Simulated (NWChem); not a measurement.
```tsv
	SMILES	formula	geometry optimised at
A	C[NH][Al]([F])[F]	CH4AlF2N	PBE-D3(BJ)/def2-SVP
B	O=C1OC[Si@H]1F	C2H3FO2Si	PBE-D3(BJ)/def2-SVP
C	C[O][Ge][Cl]	CH3ClGeO, singlet	PBE0/def2-SVP
D	[O]=[Ge]	GeO, singlet	PBE0/def2-SVP
```

Q: Rank by dipole moment, lowest first, as NWChem gives it at PBE0/pcseg-1. Flexible species stand in one conformer each, which need not be the lowest.

A: C (1.45 D), A (2.81 D), D (3.36 D), B (4.08 D)
